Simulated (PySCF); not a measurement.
Open-shell species derived from `C#CC1C=C(Cl)OC1=O`. All by UKS B3LYP (pcH-1 on C Cl H O) in PySCF, non-relativistic with spin–orbit coupling as a perturbation, on GFN2-xTB geometries; isolated species, one conformer each; SCF stability not tested; anions may not bind their extra electron in the gas phase. Couplings are magnitudes for isotopes of over 50 % abundance, averaged over nuclei equivalent by connectivity (but not across a short bond from an atom whose three angles sum to over 350°); populations are Mulliken's. The geometries weren't refined by DFT: couplings that depend on bond lengths, twists or pyramidal angles can differ widely from those at the functional's own minimum, by a factor of two or more for some ions and for spin on atoms past the first row.

```tsv
species	change	⟨S²⟩	g1	g2	g3	largest spin population on	largest couplings
C#C[C@@H]1C=C(Cl)O[C]1[O-] (charge -1 and doublet state)	electron added	0.756	2.0020	2.0036	2.0044	carbon bonded to C, Cl and O (0.45)	1 × 35Cl 141 MHz, 1 × 1H 48 MHz, 1 × 1H 15 MHz, 1 × 1H 3 MHz
[CH+]=[C][C@H]1C=C(Cl)OC1=O (charge +1 and doublet state)	electron removed	0.754	2.0027	2.0055	2.0133	carbon bonded to 2 C and H (0.45)	1 × 1H 147 MHz, 1 × 1H 30 MHz, 1 × 1H 9 MHz, 1 × 35Cl 6 MHz
```

(1) Predict the same entries for `C#C[C]1C=C(Cl)OC1=O` [radical] (H removed from sp3 C).

(2) Which has the highest and which the lowest g_iso, and which the widest g anisotropy?

(3) How many first-order lines does each doublet give under fast tumbling, over what width, and where is its centre at 9.5 GHz?

Results:

(1) ⟨S²⟩: 0.770; g1: 2.0018; g2: 2.0047; g3: 2.0066; largest spin population on: carbon bonded to 3 C (0.39); largest couplings: 1 × 1H 21 MHz, 1 × 1H 4 MHz, 1 × 35Cl 3 MHz. The Mulliken spin populations are largest on C3 (+0.39), C5 (+0.35), C1 (+0.27) and O9 (+0.22). Four atoms exceed +0.15. (Numbering: [CH:1]#[C:2][C:3]1[CH:4]=[C:5]([Cl:6])[O:7][C:8]1=[O:9] (hydrogens: H10 on C1; H11 on C4).)

(2) Highest: [CH+]=[C][C@H]1C=C(Cl)OC1=O (charge +1 and doublet state) (2.0072, largest spin population on carbon bonded to 2 C and H). Lowest: C#C[C@@H]1C=C(Cl)O[C]1[O-] (charge -1 and doublet state) (2.0033, largest spin population on carbon bonded to C, Cl and O). Widest: [CH+]=[C][C@H]1C=C(Cl)OC1=O (charge +1 and doublet state), g3 − g1 = 0.0106, which alone would spread the powder pattern at 94 GHz over 17.7 mT.

(3) 
```csv
species,lines,width (mT),centre (mT)
C#C[C]1C=C(Cl)OC1=O,16,1.2,338.63
C#C[C@@H]1C=C(Cl)O[C]1[O-] (charge -1 and doublet state),32,17.4,338.81
[CH+]=[C][C@H]1C=C(Cl)OC1=O (charge +1 and doublet state),32,7.2,338.16
```

Splittings under 0.05 mT aren't counted.

The drawing needn't show where the spin sits: the atom drawn as the radical centre holds a spin population of 0.39 in C#C[C]1C=C(Cl)OC1=O, 0.04 in C#C[C@@H]1C=C(Cl)O[C]1[O-] (charge -1 and doublet state) and 0.05 in [CH+]=[C][C@H]1C=C(Cl)OC1=O (charge +1 and doublet state).

Run times: 3 timed runs behind this (inputs of 11 to 12 atoms) needed 94 s to 3 min of wall time each, on one thread of Arm Neoverse V1 or Intel Xeon at 2.5 GHz. The hosts were shared, so the times are rough.
